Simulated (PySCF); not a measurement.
HF₂ (SMILES F.[F-]), charge -1, singlet, geometry from GFN2-xTB.

Here is a job for PySCF.
```python
from pyscf import gto, scf, dft

mol = gto.M(
    atom='''
F    -0.000000   -0.000000   -1.140698
H     0.000000    0.000000    0.000000
F     0.000000    0.000000    1.140698
''',
    basis='def2-svp',
    charge=-1,
    spin=0,
    verbose=4,
)

mf = dft.RKS(mol)
mf.xc = 'wb97x'
mf = mf.density_fit(auxbasis='def2-universal-jkfit')
mf.kernel()
```

Question: What is the computed nuclear repulsion energy (DF-WB97X/def2-SVP (PySCF))?

Answer: 27.1385 Eh

Question: What is the computed Mulliken (on the basis functions themselves) charges in atom order (DF-WB97X/def2-SVP)?

Answer: F1 -0.65, H2 0.29, F3 -0.65
